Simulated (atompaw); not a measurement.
PBE PAW (atompaw) dataset for S (Z = 16), scalar-relativistic all-electron reference.

Input for atompaw 4.2.0.5:

```
S 16
GGA-PBE scalarrelativistic loggrid 1500 logderivrange -5 5 251
3 3 0 0 0 0
3 1 2
0 0 0
c
c
v
c
v
2
1.85 1.65 1.30 1.85
y
-2.3
n
y
3.05
n
y
0.2
n
custom rrkj vanderbiltortho sinc
bessel
1.85
1.05
1.85
1.80
1.85
PWSCFOUT
UPFDX 0.0125d0 UPFXMIN -7.d0 UPFZMESH 16.d0
END
```

Command:

```bash
atompaw < S.input > S.log
```

The program printed (summary file):

```
[... start of the log left out ...]
 Total energy
   Total                    :     -795.58903341878624
   Valence                  :      -63.51915428346815

 PAW parameters:
       lmax =            2
         rc =    1.8522332342182020
        irc =         1029
   rc_shape =    1.6560549863399276
    rc_vloc =    1.3028105960524052
    rc_core =    1.8522332342182020
   Vloc: truncated form - Vps(r)=A.sin(qr)/r for r<rc
   Projector type: RRKJ pseudization + Vanderbilt ortho.
   Sinc^2 compensation charge shape zeroed at   1.6561E+00

 Number of basis functions     5
 No.   n  nodes  l      Energy         Cp coeff         Occ
  1    3    2    0   -0.2895528E+01  0.4112748E+00  0.2000000E+01
  2  999    3    0   -0.2300000E+01 -0.3192074E-01  0.0000000E+00
  3    3    1    1   -0.2056446E+01  0.1363196E+02  0.2000000E+01
  4  999    2    1    0.3050000E+01  0.1711700E+01  0.0000000E+00
  5  999    0    2    0.2000000E+00 -0.5877491E+00  0.0000000E+00

 Eigenvalues of overlap operator (in the basis of projectors):
    1       -2.68425888E-01
    2        3.27940449E-01
    3        6.46415976E-01
    4        9.88482792E-01
    5        3.76901026E+00

The overlap operator has at least one negative eigenvalue!
It might be not positive definite...
Program is stopping.
This probably means that your projectors are too similar
or that your PAW basis is incomplete.
Advice: try to change your input parameters (f.i. : reference energies).
```

The run stopped because the overlap operator built from these waves and projectors is not positive definite.

The run took about 0.31 s on one core of a shared server CPU.
